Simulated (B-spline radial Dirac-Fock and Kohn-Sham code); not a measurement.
Form factor and incoherent scattering function of Mt³⁶⁺

System: Mt³⁶⁺, [Xe] 4f14 5d5 (predicted ground configuration).

These are calculated numbers from a B-spline atomic structure program; the model is configuration-average Dirac-Fock orbitals. f₀ is the Fourier transform of the spherical electron density, S the Waller-Hartree incoherent function, and s = sin θ/λ. The electron scattering factor follows from the Mott-Bethe formula f_e = 0.023934 Å⁻¹·(Z − f₀)/s².

| s (Å⁻¹) | f₀ | S | f_e (Å) |
| --- | --- | --- | --- |
| 0 | 73.000 | 0.000 | – |
| 0.05 | 72.876 | 0.102 | 345.837 |
| 0.1 | 72.506 | 0.404 | 87.344 |
| 0.15 | 71.898 | 0.895 | 39.466 |
| 0.2 | 71.063 | 1.558 | 22.700 |
| 0.25 | 70.016 | 2.370 | 14.929 |
| 0.3 | 68.777 | 3.308 | 10.697 |
| 0.35 | 67.367 | 4.343 | 8.134 |
| 0.4 | 65.811 | 5.452 | 6.461 |
| 0.45 | 64.132 | 6.610 | 5.303 |
| 0.5 | 62.357 | 7.797 | 4.465 |
| 0.6 | 58.618 | 10.197 | 3.350 |
| 0.7 | 54.781 | 12.568 | 2.648 |
| 0.8 | 51.003 | 14.874 | 2.169 |
| 0.9 | 47.402 | 17.106 | 1.820 |
| 1 | 44.050 | 19.262 | 1.555 |
| 1.1 | 40.984 | 21.335 | 1.345 |
| 1.2 | 38.208 | 23.312 | 1.177 |
| 1.4 | 33.448 | 26.929 | 0.923 |
| 1.6 | 29.538 | 30.074 | 0.743 |
| 1.8 | 26.250 | 32.823 | 0.611 |
| 2 | 23.443 | 35.294 | 0.512 |
| 2.5 | 18.180 | 40.769 | 0.348 |
| 3 | 15.001 | 45.565 | 0.250 |
| 3.5 | 13.079 | 49.693 | 0.187 |
| 4 | 11.638 | 53.059 | 0.146 |
| 5 | 9.059 | 57.802 | 0.096 |
| 6 | 7.016 | 60.969 | 0.068 |

f₀ starts at the number of electrons, 73, and has fallen to half at s ≈ 1.27 Å⁻¹. The sum of ⟨r²⟩ over the electrons is 6.741 bohr². For an ion f_e diverges as s goes to zero, because of the net charge.
